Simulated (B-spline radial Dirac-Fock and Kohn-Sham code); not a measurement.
**Atomic SCF run for Hs⁵⁺**

ΔSCF core binding energies without Breit or QED terms, calculated with a radial atomic solver. Keys: rel is the Hamiltonian (dirac, or spin-free x2c and nr, where L3 and M5 stand for the whole 2p and 3d shells), method is hf or an exchange,correlation pair (spin-unpolarised, also for the hole states), nuc the nuclear model, radius_factor scales its radius, rmax is the box in bohr, h the logarithmic mesh step, order the B-spline order, points the quadrature points per cell, c_factor scales the speed of light, and damp, ndamp, maxit and tol steer the iteration. The run stops when the commutator error falls below 10·tol·max(1, Z/10), or the numerical noise floor, and the energy has settled to about 1e-8 Ha; the virial ratio is −V/T.

Input (task.json):

```json
{"items": [{"Z": 108, "q": 5, "cfg": [[1, 0, 2], [2, 0, 2], [2, 1, 6], [3, 0, 2], [3, 1, 6], [3, 2, 10], [4, 0, 2], [4, 1, 6], [4, 2, 10], [4, 3, 14], [5, 0, 2], [5, 1, 6], [5, 2, 10], [5, 3, 14], [6, 0, 2], [6, 1, 6], [6, 2, 3]], "A": 269, "rrms": 5.9666, "do": "settings", "holes": ["K", "L3", "M5"],
  "settings": [{"rel": "dirac", "method": "hf", "nuc": "fermi", "radius_factor": 1.0, "rmax": 3.0, "h": 0.3, "order": 8, "points": 10, "c_factor": 1.0, "maxit": 57, "damp": 0.5, "ndamp": 3, "tol": 1e-08}]}]}
```

Command: `python xray2_run.py task.json out`

Ground-state iterations:

```
iter   energy (Ha)        error
   1   -42822.94390797  7.50e+00
   2   -42831.42162945  3.63e-01
   3   -42832.11178738  1.63e-01
   4   -42832.17145568  6.76e-02
   5   -42832.17979319  1.43e-02
   6   -42832.18044120  1.05e-03
   7   -42832.18044945  4.87e-04
   8   -42832.18045270  3.84e-05
   9   -42832.18045272  2.79e-06
  10   -42832.18045272  6.12e-08
```

The ground state converged in 10 iterations, with total energy -42832.18045 Ha, virial ratio 1.72907 and highest orbital energy -56.92 eV. ΔSCF binding energies: K (1s) 174413.2 eV, L3 (2p3/2) 25153.9 eV, M5 (3d5/2) 5655.9 eV.

Question: One setting is unsound. Which, and why?

Answer: rmax squeezes the outer orbitals. With the default settings (Dirac Hartree-Fock): The ground state converged in 10 iterations, with total energy -42832.53488 Ha, virial ratio 1.72911 and highest orbital energy -61.20 eV. ΔSCF binding energies: K (1s) 174416.4 eV, L3 (2p3/2) 25157.2 eV, M5 (3d5/2) 5659.1 eV.
